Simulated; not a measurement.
Molecular dynamics of PH25C40

The input (input.yaml):

```yaml
accuracy: low
crystal:
  lattice:
    - [5.048742, 0.0, 0.0]
    - [0.0, 10.097485, 0.0]
    - [0.0, 0.0, 18.195561]
  atoms:
    - { symbol: H, position: [0.4277868, 0.0, 0.0549585] }
    - { symbol: H, position: [0.0722132, 0.0, 0.0549585] }
    - { symbol: H, position: [0.9277868, 0.0, 0.0549585] }
    - { symbol: H, position: [0.5722132, 0.0, 0.0549585] }
    - { symbol: H, position: [0.4277868, 0.25, 0.0549585] }
    - { symbol: H, position: [0.0722132, 0.25, 0.0549585] }
    - { symbol: H, position: [0.9277868, 0.25, 0.0549585] }
    - { symbol: H, position: [0.5722132, 0.25, 0.0549585] }
    - { symbol: H, position: [0.4277868, 0.5, 0.0549585] }
    - { symbol: H, position: [0.0722132, 0.5, 0.0549585] }
    - { symbol: H, position: [0.9277868, 0.5, 0.0549585] }
    - { symbol: H, position: [0.5722132, 0.5, 0.0549585] }
    - { symbol: H, position: [0.4277868, 0.75, 0.0549585] }
    - { symbol: H, position: [0.0722132, 0.75, 0.0549585] }
    - { symbol: H, position: [0.9277868, 0.75, 0.0549585] }
    - { symbol: H, position: [0.5722132, 0.75, 0.0549585] }
    - { symbol: C, position: [0.25, 0.0, 0.0898406] }
    - { symbol: C, position: [0.75, 0.0, 0.0898406] }
    - { symbol: C, position: [0.25, 0.25, 0.0898406] }
    - { symbol: C, position: [0.75, 0.25, 0.0898406] }
    - { symbol: C, position: [0.25, 0.5, 0.0898406] }
    - { symbol: C, position: [0.75, 0.5, 0.0898406] }
    - { symbol: C, position: [0.25, 0.75, 0.0898406] }
    - { symbol: C, position: [0.75, 0.75, 0.0898406] }
    - { symbol: C, position: [0.25, 0.125, 0.138891] }
    - { symbol: C, position: [0.75, 0.125, 0.138891] }
    - { symbol: C, position: [0.25, 0.375, 0.138891] }
    - { symbol: C, position: [0.75, 0.375, 0.138891] }
    - { symbol: C, position: [0.25, 0.625, 0.138891] }
    - { symbol: C, position: [0.75, 0.625, 0.138891] }
    - { symbol: C, position: [0.25, 0.875, 0.138891] }
    - { symbol: C, position: [0.75, 0.875, 0.138891] }
    - { symbol: C, position: [0.0, 0.125, 0.1879414] }
    - { symbol: C, position: [0.5, 0.125, 0.1879414] }
    - { symbol: C, position: [0.0, 0.375, 0.1879414] }
    - { symbol: C, position: [0.5, 0.375, 0.1879414] }
    - { symbol: C, position: [0.0, 0.625, 0.1879414] }
    - { symbol: C, position: [0.5, 0.625, 0.1879414] }
    - { symbol: C, position: [0.0, 0.875, 0.1879414] }
    - { symbol: C, position: [0.5, 0.875, 0.1879414] }
    - { symbol: C, position: [0.0, 0.0, 0.2369919] }
    - { symbol: C, position: [0.5, 0.0, 0.2369919] }
    - { symbol: C, position: [0.0, 0.25, 0.2369919] }
    - { symbol: C, position: [0.5, 0.25, 0.2369919] }
    - { symbol: C, position: [0.0, 0.5, 0.2369919] }
    - { symbol: C, position: [0.5, 0.5, 0.2369919] }
    - { symbol: C, position: [0.0, 0.75, 0.2369919] }
    - { symbol: C, position: [0.5, 0.75, 0.2369919] }
    - { symbol: C, position: [0.25, 0.0484534, 0.283844] }
    - { symbol: C, position: [0.75, 0.0484534, 0.283844] }
    - { symbol: C, position: [0.25, 0.2015466, 0.2640589] }
    - { symbol: C, position: [0.75, 0.2015466, 0.2640589] }
    - { symbol: C, position: [0.25, 0.5484534, 0.283844] }
    - { symbol: C, position: [0.75, 0.5484534, 0.283844] }
    - { symbol: C, position: [0.25, 0.7015466, 0.2640589] }
    - { symbol: C, position: [0.75, 0.7015466, 0.2640589] }
    - { symbol: H, position: [0.25, 0.2395591, 0.3207134] }
    - { symbol: H, position: [0.75, 0.2395591, 0.3207134] }
    - { symbol: H, position: [0.25, 0.5104409, 0.3404985] }
    - { symbol: H, position: [0.75, 0.5104409, 0.3404985] }
    - { symbol: H, position: [0.25, 0.7395591, 0.3207134] }
    - { symbol: H, position: [0.75, 0.7395591, 0.3207134] }
    - { symbol: P, position: [0.0121919, 0.7500784, 0.4612349] }
    - { symbol: H, position: [-0.152533, 0.6360917, 0.4729411] }
    - { symbol: H, position: [0.2919793, 0.7357459, 0.4729411] }
    - { symbol: H, position: [-0.1028706, 0.8783976, 0.4729411] }
basis:
  ecutwfc: 420.0
kpoints:
  mp_grid: { grid: [2, 1, 1] }
hamiltonian:
  xc: pbe
  dispersion: d3bj
  pseudopotentials: { kind: paw, paw: { folder: soft_1 } }
scf:
  occupations: { method: fermi_dirac, width: 0.02 }
  lower_state_search: "off"
  max_iter: 84
md:
  timestep: 3.0
  n_steps: 170
  ensemble: nve
  initial_velocities: zero
  seed: 912210
  initial_site_velocities:
    - { site: 62, velocity: [0.0, 0.0, -0.053273] }
    - { site: 63, velocity: [0.0, 0.0, -0.053273] }
    - { site: 64, velocity: [0.0, 0.0, -0.053273] }
    - { site: 65, velocity: [0.0, 0.0, -0.053273] }
  constraints:
    - { sites: [0, 1, 2, 3, 4, 5, 6, 7, 8, 9, 10, 11, 12, 13, 14, 15, 16, 17, 18, 19, 20, 21, 22, 23, 24, 25, 26, 27, 28, 29, 30, 31] }
```

Run as:

```bash
$ dft run input.yaml --threads 2 --pin off --max-ram 5120MiB --backend cpu --events-out ev --progress --plain --runs-dir out
```

It starts from an unrelaxed structure (largest force component 10.89 eV/Å).

Output, in part (warnings, step lines):

```
WARN: dispersion: an atom stands within reach of a switch of its C6 between two reference coordination numbers of its element: through that C6 alone, e_disp changes by 0.025 eV or more while the distances to its neighbours run over a stretch of 0.05 Å that contains this geometry (sites counted from …
md step     0: t =     0.00 fs  T =  1137.7 K  F+E_penalty+E_count = -11150.12099081 eV  E_kin = 5.000038 eV  conserved = -11145.12095235 eV  (30 SCF iters)
md step   116: t =   348.00 fs  T = 258874978.4 K  F+E_penalty+E_count = -10802.60241225 eV  E_kin = 1137714.100537 eV  conserved = 1126911.49812477 eV  (27 SCF iters)
md step   117: t =   351.00 fs  T = 259564650.2 K  F+E_penalty+E_count = -10811.74012086 eV  E_kin = 1140745.097869 eV  conserved = 1129933.35774777 eV  (23 SCF iters)
[... lines left out ...]
```

The steps, from the saved trajectory:

```
time (fs)      T (K)  potential energy less start (eV)  conserved less start (meV/atom)
        0       1138                             0.000                             0.00
        9       3131                            -9.559                           -12.13
       18       1711                            -2.874                            -5.40
       27       1708                            -2.878                            -5.64
       36       1363                            -1.332                            -5.15
       45       1382                            -1.333                            -3.91
       54       1561                            -1.475                             5.82
       63       1516                            -0.818                            12.78
       72       2383                            -2.908                            38.83
       81       2048                            -1.121                            43.64
       90       2368                            -2.378                            45.86
       99       2469                            -2.608                            49.12
      108       9360                             2.798                           589.93
      117       9226                             3.693                           594.55
      126      75436                             6.794                          5050.34
      135      78360                            10.387                          5299.47
      144      79573                             7.345                          5334.16
      153      75378                            13.867                          5153.66
      162      83750                            12.674                          5693.04
      171     485256                            49.473                         32986.31
      180     381702                            39.289                         25936.48
      189     330571                            41.079                         22558.91
      198     342293                            46.984                         23428.92
      207     315818                            67.744                         21980.48
      216     478891                            75.199                         32952.27
      225     817671                            85.705                         55670.29
      234     797523                            85.332                         54322.97
      243     879967                           152.950                         60837.36
      252    1149865                           110.910                         78172.48
      261    6238548                           104.620                        416924.84
      270    7844872                           446.825                        529072.47
      279   17428648                           160.968                       1162910.40
      288   38017524                           157.260                       2533836.30
      297   41574563                           353.076                       2773661.00
      306  228444437                           193.331                      15214622.32
      315  235806849                           218.730                      15705258.99
      324  240912279                           852.868                      16054829.96
      333  246600232                           195.858                      16423627.45
      342  252559685                           333.905                      16822550.01
      351  259564650                           338.381                      17289067.86
```

The run was cut off at its time limit. The conserved energy changed by up to 1.7e+07 meV per atom, so the integration failed: the time step of 3 fs is too long for the fastest motions that this run met, and the later frames carry no physical meaning.

Mean squared displacements from the first frame to the last: H 1963516.60 Å², C 31565.10 Å², P 171.58 Å².

Last frame:

```xyz
66
Lattice="5.0487 0.0000 0.0000 0.0000 10.0975 0.0000 0.0000 0.0000 18.1956" Properties=species:S:1:pos:R:3
H 2.160 0.000 1.000
H 0.365 0.000 1.000
H 4.684 0.000 1.000
H 2.889 0.000 1.000
H 2.160 2.524 1.000
H 0.365 2.524 1.000
H 4.684 2.524 1.000
H 2.889 2.524 1.000
H 2.160 5.049 1.000
H 0.365 5.049 1.000
H 4.684 5.049 1.000
H 2.889 5.049 1.000
H 2.160 7.573 1.000
H 0.365 7.573 1.000
H 4.684 7.573 1.000
H 2.889 7.573 1.000
C 1.262 0.000 1.635
C 3.787 0.000 1.635
C 1.262 2.524 1.635
C 3.787 2.524 1.635
C 1.262 5.049 1.635
C 3.787 5.049 1.635
C 1.262 7.573 1.635
C 3.787 7.573 1.635
C 1.262 1.262 2.527
C 3.787 1.262 2.527
C 1.262 3.787 2.527
C 3.787 3.787 2.527
C 1.262 6.311 2.527
C 3.787 6.311 2.527
C 1.262 8.835 2.527
C 3.787 8.835 2.527
C 12.046 9.706 3.625
C 38.844 -12.994 11.092
C -170.119 -83.630 76.189
C 12.770 -41.447 -56.798
C 301.472 9.775 -454.397
C 37.834 -28.767 158.351
C 108.212 291.073 115.771
C 134.807 -275.711 145.541
C -144.174 -414.439 -129.255
C 78.188 -8.922 19.297
C 179.018 156.212 -14.669
C -18.837 -19.314 14.105
C -8.045 -1.305 18.302
C 22.504 135.199 128.956
C 38.012 16.650 -32.441
C -93.149 58.518 -47.827
C 277.736 105.801 129.445
C 7.281 7.943 15.675
C -85.808 395.872 -187.817
C 1.286 -2.933 9.000
C -16.918 40.784 -92.424
C 23.844 7.276 34.980
C -29.093 42.270 -143.173
C 4.671 11.250 13.314
H 276.031 17.639 620.021
H -2163.638 -1313.377 390.865
H 34.842 63.725 11.375
H -166.471 -93.331 343.256
H -509.874 -144.813 -38.071
H -147.791 33.710 952.024
P 7.294 11.928 18.408
H 123.988 -13.638 10.423
H -4459.930 -1019.865 4139.012
H -1078.435 1210.414 -224.137
```

Run time: 87 min on 2 threads of Arm Neoverse V1, on a shared host, peak memory 2 GiB.
